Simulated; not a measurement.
Reactions of C2H6BFSe (`C[Se]B(C)F`).

Calculated with an electronic-structure code (gas phase, PBE0-D4/def2-TZVP geometries, no zero-point term in ΔE). CCSD(T)/CBS adds triple-zeta CCSD(T) − MP2 to the extrapolated MP2 energy (def2 sets, frozen cores). This one scheme is used for every species. Functionals use def2-TZVPP. B3LYP here is the variant with VWN-RPA as its local correlation; programs differ in this. For Mg, Se, Ti outer-core shells are correlated without core-valence functions, which leaves a few kJ/mol of doubt a bond. Scalar relativity is left out up to krypton. One conformer a species, not always the lowest.

```csv
reaction,CCSD/CBS(def2) (kJ/mol),MP2/CBS(def2) (kJ/mol),ωB97M-V (kJ/mol),B3LYP-D4 (kJ/mol)
`C[Se]B(C)F` + `OB(O)[SiH2]F` → `CB(F)[SiH2]F` + `C[Se]B(O)O`,16,18,17,18
`C[Se]B(C)F` + `C[SiH3]` → `C[SiH2][Se]C` + `CBF`,5,4,6,7
`C[Se]B(C)F` + `F[B-]1(Cl)OC(C(F)(F)F)=CC(C(F)(F)F)=[O+]1` → `C[B-]1(F)OC(C(F)(F)F)=CC(C(F)(F)F)=[O+]1` + `C[Se]B(F)Cl`,-4,-5,-4,-4
`C[Se]B(C)F` + H₂ → `C[SeH]` + `CBF`,46,62,48,49
`C[Se]B(C)F` + `[NH2][Ti]([OH])([F])[Cl]` → `C[Se][Ti]([OH])([F])[Cl]` + `CB(N)F`,-82,-96,-85,-92
`C[Se]B(C)F` + `[SiH3][SeH]` → `C[Se][Se][SiH3]` + `CBF`,52,50,51,43
`C[Se]B(C)F` + ethanol → `CCOB(C)F` + `C[SeH]`,-83,-74,-85,-85
`C[Se]B(C)F` + `[NH2][Mg][OH]` → `C[O][Mg][NH2]` + `CB(F)[SeH]`,52,63,51,48
`C[Se]B(C)F` + `C=N` → `C=NC` + `C[Se]BF`,66,67,67,62
`C[Se]B(C)F` + `BC(=C)C` → `C=C(C)B(C)F` + `B[Se]C`,-27,-25,-27,-26
```

Give the CCSD(T)/CBS values in the same order. (An estimate is asked.)

Computed: 18, 6, -5, 53, -89, 52, -80, 55, 66, -28 kJ/mol.

Largest T1 diagnostic: 0.024, for `[NH2][Ti]([OH])([F])[Cl]`.

Wall-clock times of runs on species here (2 to 20 atoms): PBE0-D4/def2-TZVPP single point (28 runs), 0.05 to 7 s each on 2 to 11 threads, plus one NVIDIA H100 GPU for 4 of the runs; PBE0-D4/def2-TZVP vibrational analysis (22 runs), 0.15 s to 5.4 min each on 2 to 4 threads. They ran on various AMD EPYC, Arm Neoverse and Intel Xeon processors (where recorded). Some hosts and some GPUs were shared, so the times are rough. The program was a development build.
